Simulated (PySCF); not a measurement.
**Nuclear quadrupole coupling in RuCp(CO)2Me**

Species: RuCp(CO)2Me, C₈H₈O₂Ru (singlet state).
Cartesian coordinates in Å at the PBE0-D3(BJ)/def2-SVP level; atoms count from 1:
```
atom  x, y, z in Å
Ru1    0.0700    0.2680   -0.4488
C2     1.2830    0.9050    1.3571
C3     1.1769   -0.5279    1.3614
C4    -0.1967   -0.8581    1.5080
C5    -0.9470    0.3470    1.5714
C6    -0.0207    1.4416    1.4859
H7     2.2074    1.4755    1.2826
H8     2.0054   -1.2312    1.3005
H9    -0.6111   -1.8646    1.5334
H10   -2.0254    0.4253    1.6963
H11   -0.2774    2.4991    1.5244
C12    1.3733    0.2565   -1.7571
O13    2.2001    0.2476   -2.5550
C14   -1.0253    1.3077   -1.5110
O15   -1.7170    1.9644   -2.1519
C16   -0.7728   -1.4274   -1.4103
H17   -1.7812   -1.5991   -1.0046
H18   -0.1460   -2.3063   -1.1962
H19   -0.8582   -1.3296   -2.5015
```

Field gradients from the PBE0/pcSseg-1 (def2-TZVP on Ru) density (PySCF, non-relativistic but for the core potentials past Kr), principal values in atomic units, ordered |Vxx| ≤ |Vyy| ≤ |Vzz|:

```csv
atom,Vxx,Vyy,Vzz
O13,-0.0731,-0.1126,0.1857
O15,-0.0726,-0.1126,0.1852
```

Task: Find the asymmetry η = (Vxx − Vyy)/Vzz and the couplings χ = eQV/h (234.96 MHz × Q in barn × V in au), with Q(17O) = −0.0256 b.

Result: 
| atom | environment | nucleus | η | χzz (MHz) | χxx (MHz) | χyy (MHz) |
| --- | --- | --- | --- | --- | --- | --- |
| O13 | oxygen bonded to C | 17O | 0.21 | -1.117 | 0.440 | 0.677 |
| O15 | oxygen bonded to C | 17O | 0.22 | -1.114 | 0.437 | 0.677 |

Task: What is Vzz at O15 in SI units (1 au = 9.71736 × 10²¹ V/m²)?

Result: 0.1852 au = 1.800 × 10²¹ V/m².

Task: And the gradient at the other heavy atoms, for which no coupling is worked out here?

Result: 
| atom | environment | Vzz (au) | η |
| --- | --- | --- | --- |
| C2 | carbon bonded to 2 C, Ru and H | 0.292 | 0.19 |
| C3 | carbon bonded to 2 C, Ru and H | 0.240 | 0.22 |
| C4 | carbon bonded to 2 C, Ru and H | 0.326 | 0.15 |
| C5 | carbon bonded to 2 C, Ru and H | 0.235 | 0.23 |
| C6 | carbon bonded to 2 C, Ru and H | 0.296 | 0.18 |
| C12 | carbon bonded to O and Ru | -0.703 | 0.14 |
| C14 | carbon bonded to O and Ru | -0.703 | 0.14 |
| C16 | carbon bonded to Ru and 3 H | 0.117 | 0.11 |

Task: What couplings would deuterons (Q(2H) = 0.00286 b) have in place of the hydrogens, at this geometry?

Result: 
| atom | bonded to | bond length (Å) | Vzz (au) | η | χzz (kHz) |
| --- | --- | --- | --- | --- | --- |
| H7 | C2 | 1.089 | 0.3124 | 0.06 | 210 |
| H8 | C3 | 1.088 | 0.3139 | 0.07 | 211 |
| H9 | C4 | 1.089 | 0.3110 | 0.05 | 209 |
| H10 | C5 | 1.088 | 0.3141 | 0.07 | 211 |
| H11 | C6 | 1.089 | 0.3121 | 0.06 | 210 |
| H17 | C16 | 1.100 | 0.3009 | 0.03 | 202 |
| H18 | C16 | 1.100 | 0.3008 | 0.03 | 202 |
| H19 | C16 | 1.099 | 0.3011 | 0.02 | 202 |

Isolated species at its PBE0-D3(BJ)/def2-SVP geometry, gas phase. Atoms past krypton carry effective core potentials; spin–orbit coupling is left out. The basis is small and wasn't made for field gradients, so the couplings can be 20 % off.

These values come from a run that also computed NMR shieldings. Hardware: Intel Xeon 6975P-C, one thread (shared host). Cost: 65 s (grids of density and orbitals included), 1.5 GiB resident at most.
